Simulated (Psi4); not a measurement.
Interaction energy of CH3Cl ··· C3H6 (SMILES CCl and C1CC1). Monomers: optimised at B3LYP-D3(BJ) (def2-TZVP), held rigid. Orientation: lowest of the rigid-body minima from ten starts at GFN2-xTB. The monomers approach along the line of their centres of mass (distance R); nothing else relaxes.

- PBE/def2-TZVP, counterpoise-corrected (Psi4)
- PBE-D3(BJ)/def2-TZVP, counterpoise-corrected (Psi4)
- SAPT0/jun-cc-pVDZ, frozen core (Psi4)

Interaction energies in kcal/mol; the last columns give the difference from SAPT0:

```json
[
 {"R / Å": "3.40", "PBE/def2-TZVP": "2.94", "PBE-D3(BJ)/def2-TZVP": "0.66", "SAPT0/jun-cc-pVDZ": "1.92", "PBE/def2-TZVP − SAPT0/jun-cc-pVDZ": "1.02", "PBE-D3(BJ)/def2-TZVP − SAPT0/jun-cc-pVDZ": "-1.25"},
 {"R / Å": "3.61", "PBE/def2-TZVP": "0.52", "PBE-D3(BJ)/def2-TZVP": "-1.45", "SAPT0/jun-cc-pVDZ": "-0.38", "PBE/def2-TZVP − SAPT0/jun-cc-pVDZ": "0.90", "PBE-D3(BJ)/def2-TZVP − SAPT0/jun-cc-pVDZ": "-1.06"},
 {"R / Å": "3.74", "PBE/def2-TZVP": "-0.23", "PBE-D3(BJ)/def2-TZVP": "-2.02", "SAPT0/jun-cc-pVDZ": "-1.05", "PBE/def2-TZVP − SAPT0/jun-cc-pVDZ": "0.81", "PBE-D3(BJ)/def2-TZVP − SAPT0/jun-cc-pVDZ": "-0.97"},
 {"R / Å": "3.98", "PBE/def2-TZVP": "-0.85", "PBE-D3(BJ)/def2-TZVP": "-2.31", "SAPT0/jun-cc-pVDZ": "-1.47", "PBE/def2-TZVP − SAPT0/jun-cc-pVDZ": "0.63", "PBE-D3(BJ)/def2-TZVP − SAPT0/jun-cc-pVDZ": "-0.83"},
 {"R / Å": "4.18", "PBE/def2-TZVP": "-0.95", "PBE-D3(BJ)/def2-TZVP": "-2.17", "SAPT0/jun-cc-pVDZ": "-1.45", "PBE/def2-TZVP − SAPT0/jun-cc-pVDZ": "0.49", "PBE-D3(BJ)/def2-TZVP − SAPT0/jun-cc-pVDZ": "-0.73"},
 {"R / Å": "4.35", "PBE/def2-TZVP": "-0.92", "PBE-D3(BJ)/def2-TZVP": "-1.95", "SAPT0/jun-cc-pVDZ": "-1.31", "PBE/def2-TZVP − SAPT0/jun-cc-pVDZ": "0.39", "PBE-D3(BJ)/def2-TZVP − SAPT0/jun-cc-pVDZ": "-0.64"},
 {"R / Å": "4.65", "PBE/def2-TZVP": "-0.75", "PBE-D3(BJ)/def2-TZVP": "-1.51", "SAPT0/jun-cc-pVDZ": "-1.03", "PBE/def2-TZVP − SAPT0/jun-cc-pVDZ": "0.27", "PBE-D3(BJ)/def2-TZVP − SAPT0/jun-cc-pVDZ": "-0.49"},
 {"R / Å": "5.00", "PBE/def2-TZVP": "-0.54", "PBE-D3(BJ)/def2-TZVP": "-1.06", "SAPT0/jun-cc-pVDZ": "-0.73", "PBE/def2-TZVP − SAPT0/jun-cc-pVDZ": "0.19", "PBE-D3(BJ)/def2-TZVP − SAPT0/jun-cc-pVDZ": "-0.33"},
 {"R / Å": "5.52", "PBE/def2-TZVP": "-0.30", "PBE-D3(BJ)/def2-TZVP": "-0.59", "SAPT0/jun-cc-pVDZ": "-0.44", "PBE/def2-TZVP − SAPT0/jun-cc-pVDZ": "0.14", "PBE-D3(BJ)/def2-TZVP − SAPT0/jun-cc-pVDZ": "-0.16"},
 {"R / Å": "6.21", "PBE/def2-TZVP": "-0.14", "PBE-D3(BJ)/def2-TZVP": "-0.28", "SAPT0/jun-cc-pVDZ": "-0.23", "PBE/def2-TZVP − SAPT0/jun-cc-pVDZ": "0.09", "PBE-D3(BJ)/def2-TZVP − SAPT0/jun-cc-pVDZ": "-0.05"},
 {"R / Å": "7.17", "PBE/def2-TZVP": "-0.06", "PBE-D3(BJ)/def2-TZVP": "-0.12", "SAPT0/jun-cc-pVDZ": "-0.11", "PBE/def2-TZVP − SAPT0/jun-cc-pVDZ": "0.05", "PBE-D3(BJ)/def2-TZVP − SAPT0/jun-cc-pVDZ": "-0.01"},
 {"R / Å": "8.46", "PBE/def2-TZVP": "-0.03", "PBE-D3(BJ)/def2-TZVP": "-0.05", "SAPT0/jun-cc-pVDZ": "-0.05", "PBE/def2-TZVP − SAPT0/jun-cc-pVDZ": "0.02", "PBE-D3(BJ)/def2-TZVP − SAPT0/jun-cc-pVDZ": "0.00"}
]
```

PBE/def2-TZVP is furthest from SAPT0/jun-cc-pVDZ at 3.40 (1.02 kcal/mol, above); its mean absolute difference over the points is 0.42 kcal/mol.

PBE-D3(BJ)/def2-TZVP is furthest from SAPT0/jun-cc-pVDZ at 3.40 (-1.25 kcal/mol, below); its mean absolute difference over the points is 0.54 kcal/mol.
